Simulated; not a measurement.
Cn I, configuration [Rn] 5f14 6d10 7s2 (a chosen configuration; the ground configuration is not known).

All-electron calculation, Dirac Kohn-Sham, LDA (Slater exchange, Perdew-Wang correlation), spin-unpolarised, spherical densities, finite nucleus; Fermi nuclear charge, rms radius 6.07 fm (estimated from 0.836 A^(1/3) + 0.57 fm). Program: a radial shooting solver on a logarithmic mesh with Libxc functionals.

Energy parts (Ry):
part                        energy
total                  -94666.3788
kinetic                135015.4481
electron-nucleus      -262130.4661
Hartree                 33809.1638
exchange-correlation    -1360.5245

Orbitals (lengths in bohr, moments of r in powers of bohr; r(max) is where P^2 peaks):
orbital,occ.,eigenvalue (Ry),<r^4>,r(max),small-component weight
1s1/2,2,-14052.89,6.268e-08,0.005287,2.06e-01
2s1/2,2,-2854.436,7.507e-06,0.03466,5.08e-02
2p1/2,2,-2784.642,3.891e-06,0.02256,5.15e-02
2p3/2,4,-1988.759,0.00001173,0.03459,3.88e-02
3s1/2,2,-763.9898,0.0002709,0.09985,1.78e-02
3p1/2,2,-728.9235,0.0002174,0.09067,1.80e-02
3p3/2,4,-536.6368,0.0004811,0.1140,1.42e-02
3d3/2,4,-480.5440,0.0002892,0.08609,1.41e-02
3d5/2,6,-447.6488,0.0003534,0.09179,1.33e-02
4s1/2,2,-217.5533,0.005096,0.2212,6.95e-03
4p1/2,2,-200.2374,0.004887,0.2152,6.89e-03
4p3/2,4,-145.4878,0.009679,0.2579,5.43e-03
4d3/2,4,-118.2521,0.009159,0.2439,5.20e-03
4d5/2,6,-109.4045,0.01079,0.2548,4.90e-03
4f5/2,6,-73.63007,0.008827,0.2081,4.55e-03
4f7/2,8,-71.02806,0.009524,0.2127,4.43e-03
5s1/2,2,-56.05768,0.07380,0.4405,2.64e-03
5p1/2,2,-48.28122,0.08030,0.4440,2.54e-03
5p3/2,4,-32.55584,0.1586,0.5245,1.94e-03
5d3/2,4,-21.16456,0.2105,0.5421,1.70e-03
5d5/2,6,-18.94015,0.2507,0.5648,1.58e-03
6s1/2,2,-9.91472,1.305,0.8748,7.78e-04
6p1/2,2,-7.11718,1.750,0.9178,6.83e-04
5f5/2,6,-5.53204,0.5551,0.6084,1.14e-03
5f7/2,8,-5.06680,0.6151,0.6210,1.10e-03
6p3/2,4,-3.87803,4.258,1.114,4.52e-04
6d3/2,4,-0.76572,18.86,1.346,2.47e-04
7s1/2,2,-0.70504,75.29,2.077,1.06e-04
6d5/2,6,-0.53025,29.41,1.435,2.06e-04

The highest occupied level is 6d5/2 at -7.214 eV. Summed over all electrons, <r^2> = 78.54 bohr^2, which gives a Langevin (diamagnetic) susceptibility term of -62.2 x 10^-6 cm^3/mol. The electron density at the nucleus is 3.482e+07 e/bohr^3. The density falls to 0.001 e/bohr^3 at r = 4.31 bohr.

The run behind this took 0.27 s of wall time on one thread (processor not recorded).
